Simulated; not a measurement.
Harmonic frequencies (cm⁻¹) at PBE0-D4/def2-TZVP from the program: 46, 99, 118, 137, 176, 328, 370, 411, 455, 587, 593, 643, 721, 813, 835, 859, 872, 877, 915, 919, 1259, 1458, 1460, 1583, 2104, 2110, 2200, 2210, 3061, 3151, 3155, 3598, 3690.

Each molecule was computed in one conformer, which needn't be the lowest.

Task: Which molecule is it?
A. `[CH3][GeH2][SiH2]N`
B. `C[SiH2][NH][GeH3]`
C. `[SiH3]N[CH2][GeH3]`
D. `C[N]([SiH3])[GeH3]`

Result: A.

Wall times of runs on species here: PBE0-D4/def2-TZVP vibrational analysis (4 runs), 2.3 to 9.5 min each. They ran on 4 threads of various AMD EPYC, Arm Neoverse and Intel Xeon processors (where recorded). Some shared hosts; development build.
